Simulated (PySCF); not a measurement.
Ranking problems on computed properties.

Species are written as SMILES; each is one conformer at its optimised geometry, gas phase, non-relativistic unless stated; the electronic structure was computed with PySCF and density fitting.

Dipoles, sizes and rotational constants follow the conformer. The torsions of the flexible species, by atom-mapped SMILES:
- `[CH3:1][CH2:2][c:3]1[cH:4][c:5]([CH3:6])[n:7][n:8][c:9]1[CH3:10]`: C1–C2–C3–C4 87°
- `[CH3:1][CH2:2]/[C:3]([CH3:4])=[N:5]\[N:6]([CH3:7])[SiH3:8]`: C1–C2–C3–C4 84°, C3–N5–N6–C7 -172°
- `[CH3:1][C@:2]([SiH3:3])([CH2:4][OH:5])[CH2:6][SiH2:7][SiH3:8]`: C1–C2–C4–O5 -59°, C1–C2–C6–Si7 -72°, C2–C6–Si7–Si8 -90°, H–O5–C4–C2 -60°
- `[CH3:1][C:2]#[C:3][Si@@H:4]1[CH2:5][C@@H:6]([CH2:7][SiH3:8])[SiH2:9]1`: C5–C6–C7–Si8 -173°
- `[CH3:1][CH2:2][C:3]([CH3:4])([CH3:5])[n:6]1[n:7][cH:8][c:9]([F:10])[n:11]1`: C1–C2–C3–C4 180°, C2–C3–N6–N7 -120°
- `[NH2:1][SiH2:2][CH2:3][CH:4]([F:5])[F:6]`: N1–Si2–C3–C4 178°, Si2–C3–C4–F5 59°, H–N1–Si2–C3 175°, H–N1–Si2–C3 -43°
- `[CH2:1]=[C:2]([CH3:3])[C:4]([F:5])=[C:6]=[O:7]`: C1–C2–C4–F5 0°
- `[CH3:1][C:2]([CH3:3])([CH2:4][SiH2:5][SiH3:6])[SiH2:7][OH:8]`: C1–C2–C4–Si5 59°, C2–C4–Si5–Si6 -178°, C1–C2–Si7–O8 -42°, H–O8–Si7–C2 -56°
- `[C-:1]#[C:2][CH2:3][C@@H:4]([CH3:5])[C:6]#[N:7]`: C2–C3–C4–C5 58°
- `[O:1]=[C:2]([Cl:3])[CH:4]1[CH2:5][CH2:6]1`: O1–C2–C4–C5 145°

The conformers of `[H]/N=C\[C@H]1CCCOC1=O`, `C=C[P@@H+]1CCC[C@H]1C(F)(F)F` and `C#CCN1C[C@H](C)C(C)=N1` aren't listed.

Question: Rank by dipole moment, highest first (PBE0/pcSseg-1 at GFN2-xTB geometries).
A. `CC#C[Si@@H]1C[C@@H](C[SiH3])[SiH2]1`
B. `CN([SiH3])/N=C(\CC)C`
C. `CCC(C)(C)n1ncc(F)n1`
D. `FC(C[SiH2]N)F`
E. `CCC1=C(C)N=NC(C)=C1`
F. `[SiH3][C@@](C)(CO)C[SiH2][SiH3]`

Answer: E (4.46 D), D (3.42 D), C (2.04 D), A (1.56 D), B (0.93 D), F (0.78 D).

Question: Rank by HOMO–LUMO gap, highest first (PBE0/pcSseg-1 at GFN2-xTB geometries).
A. `[SiH2]1[Si@H](C#CC)C[C@H]1C[SiH3]`
B. `C(C(=C)C)(=C=O)F`
C. `[H]/N=C\[C@H]1CCCOC1=O`
D. `CCc1cc(C)nnc1C`
E. `C[C@]([SiH3])(CO)C[SiH2][SiH3]`

Answer: E (7.32 eV), A (6.93 eV), C (6.79 eV), D (5.24 eV), B (4.23 eV).

Question: Rank by smallest rotational constant, lowest first (GFN2-xTB).
A. `CC#C[Si@@H]1C[C@@H](C[SiH3])[SiH2]1`
B. `CC(C)(C[SiH2][SiH3])[SiH2]O`
C. `O=C(Cl)C1CC1`
D. `CC/C(C)=N\N(C)[SiH3]`
E. `[C-]#CC[C@@H](C)C#N`
F. `CCc1cc(C)nnc1C`

Answer: A (0.365 GHz), B (0.511 GHz), F (0.759 GHz), D (0.852 GHz), E (1.314 GHz), C (1.840 GHz).

Question: Rank by HOMO energy, lowest first (PBE0/pcSseg-1 at GFN2-xTB geometries).
A. `C=C(C)C(F)=C=O`
B. `[H]/N=C\[C@H]1CCCOC1=O`
C. `C#CCN1C[C@H](C)C(C)=N1`
D. `C=C[P@@H+]1CCC[C@H]1C(F)(F)F`

Answer: D (-13.10 eV), B (-7.16 eV), A (-6.44 eV), C (-5.75 eV).

Question: By how much do the two ends of that ranking differ?

Answer: By 7.35 eV, between `C#CCN1C[C@H](C)C(C)=N1` and `C=C[P@@H+]1CCC[C@H]1C(F)(F)F`.

Run times: 13 timed runs behind this (PBE0/pcSseg-1 NMR shielding; inputs of 11 to 24 atoms) took 12 s to 3.3 min of wall time each (median 60 s), on one thread of various Arm Neoverse and Intel Xeon processors (where recorded). Some hosts were shared with other jobs.
